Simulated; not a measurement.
CHClFNO2Si, SMILES `O=C1N[Si](F)(Cl)O1`. Total charge 0; spin multiplicity 1.

```tsv
atom	x (Å)	y (Å)	z (Å)
O1	-0.1129	-1.8693	-1.5414
C2	0.0132	-0.9836	-0.7677
N3	-0.9061	-0.1529	-0.1354
Si4	0.3946	0.6433	0.6265
F5	0.5143	0.4974	2.1845
Cl6	0.7695	2.5596	0.1829
O7	1.2225	-0.5013	-0.2500
H8	-1.8949	-0.1932	-0.2994
```

(1) What are the harmonic wavenumbers in cm⁻¹ at PBE0-D4/def2-TZVP (finite differences of forces, unscaled)? (Best estimate.)

(2) Is this a minimum?

(3) Give the ideal-gas thermochemistry at 298.15 K and 1 bar (rigid rotor, harmonic oscillator; point group C1, symmetry number 1).

Results:

(1) The calculation gave: 92, 177, 237, 274, 318, 466, 489, 530, 699, 741, 787, 877, 951, 1051, 1178, 1252, 1947, 3707.

(2) Yes, all 18 modes are real.

(3) Zero-point energy 94.3 kJ/mol; H(298) − E = 114.4 kJ/mol; entropy 348.1 J/(mol·K), of which translation 170.6, rotation 119.1, vibration 58.3; G(298) − E = 10.6 kJ/mol. Modes under 100 cm⁻¹ are hindered rotations or soft bends, so the harmonic entropy is rough.

Wall-clock times of runs on this molecule (8 atoms): PBE0-D4/def2-TZVP relaxation, 41 s; PBE0-D4/def2-TZVP vibrational analysis, 2.4 min. They ran on 4 threads of Arm Neoverse V2. The hosts were shared with other jobs. The program was a development build.
